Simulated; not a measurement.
Sg I, 106 electrons, occupied as [Rn] 5f14 6d4 7s2. Calculated with a radial shooting solver on a logarithmic mesh with Libxc functionals: scalar-relativistic Kohn-Sham, PBEsol, spin-polarised, spherical densities, point nucleus; open shells are filled with parallel spins first (spin-orbit coupling, left out, can overturn this in heavy ions); hard spherical wall at 5 bohr.

Radial electron density D(r) = 4 pi r^2 rho(r):

```
   r/bohr * D(r) (the largest magnitude, 215, reaches the edge; | marks zero)
0.0008566 |          *
 0.001142 |              *
 0.001536 |                   *
 0.002065 |                        *
 0.002777 |                               *
 0.003703 |                                    *
 0.004979 |                                        *
 0.006694 |                                        *
    0.009 |                                      *
    0.012 |                                   *
  0.01614 |                                    *
   0.0217 |                                           *
  0.02917 |                                                     *
  0.03891 |                                                     *
  0.05231 |                                             *
  0.07033 |                                             *
  0.09456 |                                                      *
   0.1261 |                                              *
   0.1696 |                                    *
    0.228 |                                         *
   0.3065 |                              *
   0.4121 |                *
   0.5496 |               *
   0.7389 |           *
   0.9935 |      *
    1.336 |   *
    1.781 | *
    2.395 |*
     3.22 *
    4.329 *
```

D(r) has 5 maxima, at r = 0.00613, 0.0340, 0.0976, 0.232, 0.537 bohr, and minima at 0.0135, 0.0604, 0.168, 0.457 bohr, inside which lie 1.79, 10.62, 30.28, 63.12 electrons.

Cost: the run behind this needed 0.43 s of wall time on one thread (processor not recorded).
